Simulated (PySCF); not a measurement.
## What settings do to a single point of La(CH3)3

The sound run of La(CH3)3 (singlet) uses PySCF 2.14.0, RKS r2SCAN, La def2-SVP with ECP46, C def2-SVP, H def2-SVP; non-relativistic Hamiltonian with scalar-relativistic core potentials where named; density fitting; no spin-orbit coupling, grid (50, 194), threshold 1e-8 Eh and 55 cycles, at the relaxed geometry:

```xyz
13

La    0.0000    0.0000    1.0212
C     2.2730    0.0001   -0.0167
H     2.3487    0.7604   -0.8192
H     3.0934    0.2147    0.6985
H     2.5044   -0.9787   -0.4819
C    -1.1366    1.9684   -0.0167
H    -1.8329    1.6539   -0.8192
H    -1.7326    2.5716    0.6985
H    -0.4046    2.6582   -0.4819
C    -1.1364   -1.9685   -0.0167
H    -0.5158   -2.4143   -0.8192
H    -1.3608   -2.7863    0.6985
H    -2.0998   -1.6795   -0.4819
```

There La1 has a Mulliken charge of 1.08 e and the dipole about the centre of mass is 4.90 D. Each run below changes one thing and starts from free metal ions and neutral atoms unless it says otherwise; with 55 cycles, smearing, a level shift and second-order steps follow where DIIS fails, and their cycles count. Energy shifts count from the sound run. On f atoms grids over 110 angular points are at least (60, 302).

Task: One further run converged with energy shift (eV) 2.14, largest force component (eV/Å) 1.05, charge on La1 (e) 1.22, dipole about the centre of mass (D) 5.05. Which change was it?
A. start from a density of up to 30 smeared cycles (not counted)
B. grid (15, 26)
C. all coordinates × 1.12

Result: B.

Task: And the other changes listed?

Result: 
| change | outcome | cycles | energy shift (eV) | largest force component (eV/Å) | charge on La1 (e) | dipole about the centre of mass (D) |
| --- | --- | --- | --- | --- | --- | --- |
| all coordinates × 1.12 | converged | 9 | 2.93 | 2.67 | 1.19 | 6.11 |
| start from a density of up to 30 smeared cycles (not counted) | converged | 8 | 0.0000 | 0.02 | 1.08 | 4.90 |

Unsound on purpose, so not properties of the compound: grid (15, 26).

Forces carry noise of the integration grid, about 0.01 to 0.03 eV/Å.

No frequency check is given that shows the relaxed geometry to be a minimum.

Cost: 5 timed runs behind this (inputs of 13 atoms) took 4.7 s to 2.6 min of wall time each (median 10 s), on 2 threads of AMD EPYC 7R43 (Zen 3). The hosts were shared, so the times are rough.
